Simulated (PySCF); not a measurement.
The PySCF input:
```python
from pyscf import gto, scf, cc

mol = gto.Mole()
mol.atom = '''
    Si    1.93979745    0.47165961    0.10091883
    Si    0.05332804   -0.63234908   -0.54160016
    Si   -1.87730055    0.14500050    0.46169226
    H     3.28672394    0.02470814   -0.26281169
    H     1.98987865    1.93358010    0.02028201
    H    -0.17751861   -0.71822834   -2.00276084
    H     0.27841266   -2.04606664   -0.17893111
    H    -2.94853390   -0.85021347    0.52993420
    H    -2.43260727    1.30498691   -0.23887599
    H    -1.61790441    0.57087873    1.83901062
'''
mol.basis = 'sto-3g'
mol.spin = 1
mol.verbose = 4
mol.build()

mf = scf.UHF(mol)
mf.kernel()

mycc = cc.CCSD(mf, frozen=15)
mycc.kernel()
et = mycc.ccsd_t()
print('E(CCSD(T)) = %.10f' % (mycc.e_tot + et))
```

### Question
What does this run give for the SCF-reference Mulliken (on the basis functions themselves) charges in atom order, number of basis functions, SCF-reference HOMO energy, SCF-reference <S^2>, coupled-cluster correlation energy (without the perturbative part), MP2 correlation energy?

### Answer

| Property | Value |
|---|---|
| SCF-reference Mulliken (on the basis functions themselves) charges in atom order | Si1 0.31, Si2 0.33, Si3 0.47, H4 -0.16, H5 -0.16, H6 -0.16, H7 -0.16, H8 -0.16, H9 -0.16, H10 -0.16 |
| number of basis functions | 34 |
| SCF-reference HOMO energy | -5.75 eV |
| SCF-reference <S^2> | 0.757 |
| coupled-cluster correlation energy (without the perturbative part) | -0.1567 Eh |
| MP2 correlation energy | -0.1066 Eh |

These values belong to the state on which the SCF converged, which isn't shown to be the lowest.
